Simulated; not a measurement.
# Which is lower?

The two ends of one reaction step of C3H17NOSi3, singlet (PBE0-D4/def2-TZVP).

A:

```tsv
atom	x (Å)	y (Å)	z (Å)
Si1	-0.9621	0.0051	-0.7524
C2	0.5141	-1.4498	2.8711
C3	-0.7232	-1.7456	-1.3197
C4	-1.7257	1.0809	-2.0683
N5	0.5831	0.6711	-0.2886
Si6	2.0833	-0.0900	-0.6980
Si7	0.6506	2.1564	0.5980
H8	-0.4163	-1.1519	2.3887
O9	-1.9706	-0.0789	0.5533
H10	1.0308	-2.1811	2.2495
H11	1.1519	-0.5753	3.0013
H12	0.3014	-1.8905	3.8450
H13	-1.6806	-2.1563	-1.6497
H14	-0.0239	-1.8177	-2.1569
H15	-0.3516	-2.3733	-0.5067
H16	-2.7043	0.7004	-2.3720
H17	-1.0847	1.1172	-2.9531
H18	-1.8578	2.1085	-1.7175
H19	2.2451	-0.2282	-2.1716
H20	2.2197	-1.4417	-0.0972
H21	3.1754	0.7780	-0.1783
H22	1.2655	1.9810	1.9400
H23	-0.7429	2.6527	0.7785
H24	1.4232	3.1991	-0.1292
H25	-2.4003	0.7297	0.8339
```

B:

Si1  (-0.296, -0.772, -0.367)
C2  (-0.293, -1.660, 1.274)
C3  (0.223, -1.942, -1.733)
C4  (-2.003, -0.109, -0.719)
N5  (0.868, 0.555, -0.330)
Si6  (2.562, 0.177, -0.348)
Si7  (0.477, 2.230, -0.256)
H8  (-2.316, 1.880, 2.913)
O9  (-1.644, 1.325, 2.512)
H10  (-0.964, -2.523, 1.243)
H11  (0.704, -2.022, 1.535)
H12  (-0.640, -0.990, 2.064)
H13  (-0.477, -2.781, -1.796)
H14  (0.232, -1.437, -2.702)
H15  (1.218, -2.362, -1.562)
H16  (-2.701, -0.951, -0.766)
H17  (-2.058, 0.424, -1.670)
H18  (-2.339, 0.555, 0.081)
H19  (3.132, 0.200, -1.722)
H20  (2.783, -1.176, 0.224)
H21  (3.303, 1.173, 0.474)
H22  (0.400, 2.743, 1.150)
H23  (-0.818, 2.533, -0.910)
H24  (1.556, 3.015, -0.915)
H25  (-0.907, 1.916, 2.324)
(Å)

Basis: def2-TZVPP; cores frozen in the correlated methods. B3LYP uses VWN-RPA correlation.

Task: Which structure is lower at CCSD(T), and by how much? (An estimate is asked for; the value comes from the calculation.)

Result: By the calculation: A, by 109.3 kJ/mol (electronic energy, against the other). By their contacts, A is a complex of C₂H₁₃NOSi₃ (C[Si](C)(O)N([SiH3])[SiH3]) + CH₄ and B is a complex of C₃H₁₅NSi₃ (C[Si](C)(C)N([SiH3])[SiH3]) + H₂O.

All methods give the same order:

| method | E(B) − E(A) (kJ/mol) |
| --- | --- |
| SPW92 | 96.0 |
| PBE-D4 | 99.3 |
| BLYP-D4 | 109.4 |
| r2SCAN-D4 | 112.2 |
| B97M-V | 115.1 |
| PBE0-D4 | 103.1 |
| B3LYP-D4 | 112.3 |
| r2SCAN0-D4 | 112.5 |
| BHLYP-D4 | 117.9 |
| CAM-B3LYP-D4 | 115.4 |
| wB97X-V | 110.2 |
| wB97M-V | 109.1 |
| B2PLYP | 114.1 |
| PBE-QIDH | 107.7 |
| RPA on PBE | 109.3 |
| HF | 132.0 |
| MP2 | 108.6 |
| CCSD | 112.0 |
| CCSD(T) | 109.3 |

T1 diagnostic: at most 0.011.

For scale, one of the runs: CCSD(T)/def2-TZVPP, 519 basis functions, launched by `dft run in.yaml --threads 4 --pin off --events-out ev --progress --plain --max-ram 66560MiB --backend cuda --devices 0, --max-vram 37GiB`. The run took 55 s on 4 CPU threads of an AMD EPYC 7R13 and a share of one NVIDIA H100 (shared host), with 2.6 GiB of host memory at its peak.
